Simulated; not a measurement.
All-electron atom: Rf7+ in [Rn] 5f11 (the NIST ground configuration). Calculated with a radial shooting solver on a logarithmic mesh with Libxc functionals: Dirac Kohn-Sham, PBE, spin-unpolarised, spherical densities, finite nucleus; open shells fill j = l - 1/2 first; Fermi nuclear charge, rms radius 5.95 fm (estimated from 0.836 A^(1/3) + 0.57 fm).

Normalised radial functions P(r) = r R(r) (large component), r in bohr:

| r | 6s1/2 | 5f7/2 |
|---|---|---|
| 0.002031 | 0.1518 | 0.0000 |
| 0.003154 | 0.1689 | 0.0000 |
| 0.004858 | 0.1644 | 0.0000 |
| 0.007483 | 0.1192 | 0.0001 |
| 0.01153 | 0.0153 | 0.0005 |
| 0.01775 | -0.1357 | 0.0023 |
| 0.02735 | -0.2448 | 0.0099 |
| 0.04212 | -0.1442 | 0.0386 |
| 0.06541 | 0.2022 | 0.1297 |
| 0.1007 | 0.3095 | 0.3335 |
| 0.1552 | -0.2316 | 0.5952 |
| 0.239 | -0.3724 | 0.5602 |
| 0.3682 | 0.5275 | -0.1326 |
| 0.5672 | 0.2414 | -1.0010 |
| 0.8736 | -1.0401 | -1.1095 |
| 1.356 | -0.8859 | -0.5819 |
| 2.089 | -0.1964 | -0.1466 |
| 3.218 | -0.0094 | -0.0127 |

6s1/2: eigenvalue -171.23 eV, 5 radial nodes at r = 0.0121, 0.0516, 0.134, 0.291, 0.612 bohr, <r> = 1.10 bohr, 90 % of the charge inside 1.54 bohr. 5f7/2: eigenvalue -114.57 eV, 1 radial node at r = 0.346 bohr, <r> = 0.877 bohr, 90 % of the charge inside 1.34 bohr.

Time and hardware: the run behind this took 0.18 s of wall time on one thread (processor not recorded).
